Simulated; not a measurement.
Molecule: 3-methylpyridine, C₆H₇N, net charge 0, singlet state. 
Structure (B3LYP-D3(BJ)/def2-TZVP minimum search):
SMILES: Cc1cccnc1
```xyz
14

C     -2.3183     0.5908     0.0595
C     -0.8602     0.2316     0.0234
C      0.1377     1.1989     0.1252
C      1.4685     0.8144     0.0863
C      1.7676    -0.5362    -0.0543
N      0.8327    -1.4784    -0.1535
C     -0.4416    -1.0912    -0.1142
H     -2.5777     1.2718    -0.7543
H     -2.5793     1.0892     0.9959
H     -2.9442    -0.2967    -0.0336
H     -0.1282     2.2441     0.2340
H      2.2633     1.5446     0.1632
H      2.7983    -0.8727    -0.0885
H     -1.1827    -1.8810    -0.1973
```
Charge 0, spin multiplicity 1.

Basis-set convergence of Hartree-Fock and CCSD correlation energies (hartree) with the program. Valence correlation only, unless marked. Spin-orbit coupling is left out. Non-relativistic.

The Hartree-Fock reference is unstable (checked in the largest basis), which strains HF and MP2. 

```csv
basis,functions,E(HF),"E(corr, CCSD)"
aug-cc-pVDZ,224,-285.76544,-1.03012
aug-cc-pVTZ,483,(withheld),(withheld)
```

Q: Some entries are withheld; supply them.

A: 
- aug-cc-pVTZ, E(HF): -285.82948
- aug-cc-pVTZ, E(corr, CCSD): -1.20192
